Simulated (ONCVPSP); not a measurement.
# How hard is this potassium ONCV potential?

- Element: potassium (K)
- Generator: ONCVPSP 4.0.1
- Type: optimised norm-conserving Vanderbilt (ONCV)
- Functional: LDA (Perdew-Wang 92)
- Relativity: non-relativistic
- Frozen core: [Ne]
- Valence charge: 9
- Reference configuration: 3s2 3p6 (charge +1)
- Partial waves: 3s: rc 1.90 bohr, ncon 4, nbas 8, qcut 4.7 1/bohr, 2 projectors, debl 0.7 Ha; 3p: rc 1.80 bohr, ncon 4, nbas 7, qcut 9.8 1/bohr, 2 projectors, debl 2.9 Ha; d scattering state at 0.31 Ha: rc 1.60 bohr, ncon 3, nbas 7, qcut 7.1 1/bohr, 2 projectors, debl 2.8 Ha
- Local potential: polynomial inside 1.15 bohr (lpopt 5, dvloc0 1 Ha)
- Core correction: Teter function, fcfact 4.75, rcfact 1.7

In the s channel the program set the typed energies aside and used -1.508, 0.250 Ha. In the d channel the program set the typed energies aside and used 0.050, 2.850 Ha.

Question: For each optimised wave give the share of its norm inside rc, the residual kinetic energy above qcut (Ha) and the cutoffs (Ha) for errors of 10, 1, 0.1 and 0.01 mHa per electron.

Answer:

| wave | norm inside rc | residual KE | 10 mHa | 1 mHa | 0.1 mHa | 0.01 mHa |
| --- | --- | --- | --- | --- | --- | --- |
| 3s | 0.896 | 1.9e-04 | 3.2 | 8.4 | 17.5 | 47.5 |
| s projector 2 | 0.050 | 1.7e-04 | 2.8 | 7.9 | 12.2 | 48.0 |
| 3p | 0.773 | 8.8e-09 | 8.6 | 12.2 | 26.9 | 33.7 |
| p projector 2 | 0.123 | 6.4e-09 | 9.2 | 13.5 | 27.4 | 34.1 |
| d projector 1 | 0.105 | 5.3e-05 | 14.2 | 19.6 | 23.9 | 69.5 |
| d projector 2 | 0.127 | 3.8e-03 | 22.8 | 38.5 | 94.3 | 153.7 |

The occupied waves need 12 Ha and 27 Ha for 1 and 0.1 mHa. The cutoffs count occupied waves only; projector 2 of the d channel, the hardest unoccupied one, needs 38 Ha at the loose tolerance.

Cost: the ONCVPSP run behind this needed 2.5 s of wall time on one thread (processor not recorded).
